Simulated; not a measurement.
Co(GeH3)(CO)4 (C4H3CoGeO4). Total charge 0; triplet. Geometry r2SCAN-D4/def2-SVP; atoms count from 1.

```
atom    x (Å)    y (Å)    z (Å)
 Co1  -0.1409  -0.1023  -0.6765
 Ge2   0.3312  -0.6672   1.6880
  H3   0.3214  -2.2102   1.8074
  H4  -0.7261  -0.1346   2.6780
  H5   1.7144  -0.1889   2.1776
  C6  -0.5372   0.0290  -2.6259
  O7  -0.7099   0.6930  -3.5453
  C8  -1.9136  -0.3742  -0.1023
  O9  -2.8936  -0.4539   0.4899
 C10   1.7017  -0.4525  -0.8431
 O11   2.8314  -0.5780  -0.6834
 C12  -0.0302   1.6652  -0.3227
 O13   0.0515   2.7746  -0.0417
```

At PBE0-D4/def2-SVP a singlet of charge 0 lies 1.73 eV below the triplet, each at its own geometry.

Q: Estimate the Mulliken populations from the PBE0/def2-SVP orbitals of the program.

A: 
```csv
atom,charge (e),spin (α − β),d electrons
Co1,-0.56,1.62,7.53
Ge2,0.13,0.02,–
H3,-0.05,0.01,–
H4,-0.06,0.00,–
H5,-0.06,0.00,–
C6,0.15,0.13,–
O7,-0.04,0.03,–
C8,0.17,0.09,–
O9,-0.03,0.02,–
C10,0.17,0.09,–
O11,-0.03,0.02,–
C12,0.24,0.00,–
O13,-0.04,-0.03,–
```
Mulliken values and Mayer orders depend strongly on the basis.

Q: Where does the spin sit?

A: Summed by element: Co 1.62, Ge 0.02, H 0.01, C 0.31, O 0.04, of 2 unpaired in all. Largest on single atoms: Co1 1.62, C6 0.13, C8 0.09.

Q: And the Mayer bond orders between bonded heavy atoms (over 0.3)?

A: Co1–Ge2 0.71 (2.48 Å); Co1–C6 0.81 (1.99 Å); Co1–C8 1.02 (1.88 Å); Co1–C10 1.02 (1.88 Å); Co1–C12 1.13 (1.81 Å); C6–O7 2.41 (1.15 Å); C8–O9 2.39 (1.15 Å); C10–O11 2.39 (1.15 Å); C12–O13 2.40 (1.15 Å).
